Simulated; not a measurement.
Trial structure: CH2AlO (charge +1), drawn as O=[C+][AlH2].

```xyz
5

C      1.2445    -0.0085     0.0106
O      2.4408    -0.0166     0.0080
Al    -0.6965     0.0047     0.0147
H     -1.5038    -1.3729    -0.0183
H     -1.4850     1.3932    -0.0150
```
Charge +1, spin multiplicity 1.

### Question
Where does a relaxation with PBE/def2-TZVP, restricted as run take it?

### Answer
After 6 energy evaluations the energy has fallen by 17.0 kcal/mol and the intended bonds are there. The end point (C2v): minimum.

Final geometry:
```xyz
5

C      1.2401    -0.0085     0.0068
O      2.3640    -0.0161     0.0125
Al    -0.9555     0.0065    -0.0051
H     -1.3346    -1.5119    -0.0089
H     -1.3140     1.5299    -0.0053
```

Bonds are judged by distance (1.2 times the sum of covalent radii, 1.32 for bridging hydrogen, 1.5 where pieces are held stiffly; atoms across a flat four-ring of two O, N, S or halogen bridges, and doubly bridged s-block atoms, are not joined).
